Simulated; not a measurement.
Species: the plutonium ion Pu77+. Configuration: [Ne] 3s2 3p5.

Calculated with a radial shooting solver on a logarithmic mesh with Libxc functionals: scalar-relativistic Kohn-Sham, BLYP, spin-polarised, spherical densities, finite nucleus; open shells are filled with parallel spins first (spin-orbit coupling, left out, can overturn this in heavy ions); Fermi nuclear charge, rms radius 5.8948 fm.

Energy parts (Ry):
| part | energy |
|---|---|
| total | -43989.9815 |
| kinetic | 54517.3346 |
| electron-nucleus | -101785.2112 |
| Hartree | 3752.6285 |
| exchange-correlation | -474.7334 |

Orbitals (lengths in bohr, moments of r in powers of bohr; r(90%) holds 90 % of the orbital's charge):
orbital,occ.,eigenvalue (Ry),r(90%)
1s up,1,-9492.771,0.0245
1s down,1,-9492.397,0.0245
2s up,1,-2190.128,0.0860
2s down,1,-2189.875,0.0859
2p up,3,-1895.599,0.0840
2p down,3,-1895.241,0.0840
3s up,1,-866.1676,0.197
3s down,1,-865.2047,0.197
3p up,3,-781.7724,0.204
3p down,2,-780.8157,0.204

The highest occupied level is 3p down at -10623.5 eV. Summed over all electrons, <r^2> = 0.1776 bohr^2, which gives a Langevin (diamagnetic) susceptibility term of -0.141 x 10^-6 cm^3/mol. The electron density at the nucleus is 7.996e+06 e/bohr^3 (large components only). For comparison, the ionisation energy in NIST's Atomic Spectra Database is 10390 eV (theoretical). In exact Kohn-Sham theory the highest level is minus the ionisation energy; the functional's error, spin-orbit coupling or QED terms that a run lacks, the filling of open shells and the uncertainty of a tabulated value can all part the two.

Cost: the run behind this needed 0.12 s on one thread (processor not recorded).
